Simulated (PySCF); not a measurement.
Ga(H)3(SH2) (GaH5S), SMILES S.[GaH3] (of its parts, which are bonded in the computed structure), neutral, multiplicity 1. Coordinates come from a B3LYP-D3(BJ)/def2-TZVP optimisation.

TDA-CAM-B3LYP/def2-SVPD (PySCF 2.14.0) puts the lowest singlet excitations at 6.31, 6.38, 6.73, 6.92, 7.10, 7.12 eV.

What are the lowest excitation roots from PySCF with ADC(2)/aug-cc-pVDZ? (The exact figures need the calculation; the answer reports its results.)

6.74, 6.82, 7.04, 7.06, 7.52, 7.62 eV. S1 differs by 0.43 eV (second minus first; roots are paired by order, and the bases may differ).
